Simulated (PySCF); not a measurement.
[Ra(H2O)6]2+: from a saddle point downhill

PySCF 2.14.0, RKS PBE, Ra CRENBL with ECP78, O def2-SVP, H def2-SVP; non-relativistic Hamiltonian with scalar-relativistic core potentials where named; density fitting; no spin-orbit coupling. Relaxed within the symmetry of its start, the geometry (D2d) is

```xyz
19

Ra    0.0000    0.0000    0.0000
O     0.0070    0.0000    2.8343
H     0.5570    0.5330    3.4437
H    -0.5399   -0.5330    3.4464
O    -0.0070    0.0000   -2.8343
H     0.5373   -0.5357   -3.4464
H    -0.5543    0.5357   -3.4437
O     2.8302   -0.0070   -0.0070
H     3.4391   -0.5505    0.5335
H     3.4391    0.5335   -0.5505
O     0.0070    2.8343    0.0000
H     0.5570    3.4437    0.5330
H    -0.5399    3.4464   -0.5330
O    -2.8302    0.0070    0.0070
H    -3.4364    0.5505    0.5505
H    -3.4418   -0.5335   -0.5335
O    -0.0070   -2.8343    0.0000
H    -0.5543   -3.4437    0.5357
H     0.5373   -3.4464   -0.5357
```

and its lowest harmonic modes are -149, -98, -98, 10, 30, 30 cm⁻¹ (negative: unstable). It was moved along the lowest mode and relaxed again, within the group D2 that the move left.

(1) Where does it end, and how much lower?

(2) How do the contacts change?

(3) Is the end a minimum?

State: singlet.

Answers

(1) In Th, 0.038 eV lower, after 24 steps:
```xyz
19

Ra    0.0000    0.0000    0.0000
O     0.0070   -0.0013    2.8274
H     0.7748   -0.0143    3.4343
H    -0.7578    0.0112    3.4381
O    -0.0070    0.0013   -2.8274
H     0.7578    0.0105   -3.4381
H    -0.7748   -0.0074   -3.4343
O     2.8265   -0.0070   -0.0070
H     3.4334   -0.7748    0.0107
H     3.4371    0.7578   -0.0277
O     0.0070    2.8270    0.0013
H     0.0026    3.4354    0.7679
H     0.0144    3.4360   -0.7648
O    -2.8265    0.0070    0.0070
H    -3.4333    0.7748    0.0284
H    -3.4372   -0.7578   -0.0113
O    -0.0070   -2.8270   -0.0013
H     0.0012   -3.4361    0.7647
H    -0.0182   -3.4353   -0.7678
```

(2) 
```
      contact  saddle (Å)  end (Å)
 Ra1–O2 (H2O)       2.834    2.827
 Ra1–O5 (H2O)       2.834    2.827
 Ra1–O8 (H2O)       2.830    2.827
Ra1–O11 (H2O)       2.834    2.827
Ra1–O14 (H2O)       2.830    2.827
Ra1–O17 (H2O)       2.834    2.827
```


(3) Yes, as far as the noise of the softest modes lets one tell (those above −25 cm⁻¹ count as noise); lowest modes 11, 12, 12, 30, 30, 30 cm⁻¹.

Cost: 4 timed runs behind this (inputs of 19 atoms) took 39 s to 4.7 min of wall time each, on 4 threads of Arm Neoverse V1. The hosts were shared, so the times are rough.
